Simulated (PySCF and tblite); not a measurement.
Results of a calculation; reference values are marked as such.
# C₄H₃ClS₂, numbered as in [SH:1][c:2]1[cH:3][s:4][c:5]([Cl:6])[cH:7]1: conformational analysis

Search: ETKDG and KDG, MMFF94s, GFN2-xTB, 60 starts; geometries at GFN2-xTB. Free energies are PBE0-D3(BJ)/def2-SVP (IEF-PCM, acetonitrile) single points with GFN2-xTB rigid-rotor and vibrational terms (modes under about 100 cm⁻¹ blended into free rotors). Symmetry numbers and mirror images are counted. Conformers within 2.5 kcal/mol (GFN2-xTB free energy) were kept, 5 at most. GIAO shieldings: wB97X-D/pcSseg-1 (IEF-PCM, acetonitrile). Shifts are against TMS (¹H), TMS (¹³C) at the same level. Codes: tblite and PySCF.

Torsions listed: H1–S1–C2–C3.

```
conformer  shape  symmetry  E(GFN2) kcal/mol  E(DFT) kcal/mol  G(298.15 K) kcal/mol  weight %  dipole D
        1     0°        Cs              0.00             0.00                  0.00      56.3      2.12
        2   180°        Cs              0.15             0.27                  0.15      43.7      1.12
```

Weights (%) against temperature:

| T (K) | 1 | 2 | S(mix) cal/mol/K |
| --- | --- | --- | --- |
| 250 | 58.4 | 41.6 | 1.35 |
| 298.15 | 56.3 | 43.7 | 1.36 |
| 350 | 54.8 | 45.2 | 1.37 |

Averaged shifts at 298.15 K. ¹H: 7.04 (H7, 1H), 6.89 (H3, 1H) ppm. ¹³C: 149.4 (C5), 135.6 (C2), 135.3 (C7), 127.9 (C3) ppm.

Coordinates of conformer 1 (Å):

```xyz
10

S    -2.097   -1.179   -0.174
C    -0.616   -0.239   -0.040
C    -0.548    1.108    0.127
S     1.081    1.665    0.215
C     1.665    0.042    0.024
Cl    3.340   -0.286    0.005
C     0.658   -0.861   -0.100
H    -2.923   -0.141   -0.054
H    -1.352    1.812    0.203
H     0.800   -1.917   -0.227
```

Coordinates of conformer 2 (Å):

```xyz
10

S    -2.336    0.694   -0.233
C    -0.743   -0.039   -0.070
C    -0.549   -1.385   -0.024
S     1.115   -1.793    0.139
C     1.545   -0.114    0.142
Cl    3.175    0.376    0.282
C     0.463    0.701    0.025
H    -1.893    1.950   -0.217
H    -1.288   -2.158   -0.075
H     0.520    1.773    0.007
```

The minima are those of GFN2-xTB; planar forms about aryl–S or allylic bonds may be saddles in DFT. Other tautomers (keto or thione forms) aren't considered and may dominate. H on N, O and S are left out: they exchange, and hydrogen bonds move them by several ppm. Shifts are unscaled: against experiment ¹³C can be off by 15 ppm or more and ¹H by 0.8 ppm.

Search and properties took 58 s on 1 thread of Arm Neoverse V1, on a host shared with other jobs (rough), launched as `OMP_NUM_THREADS=1 python ens_run.py task.json out`.
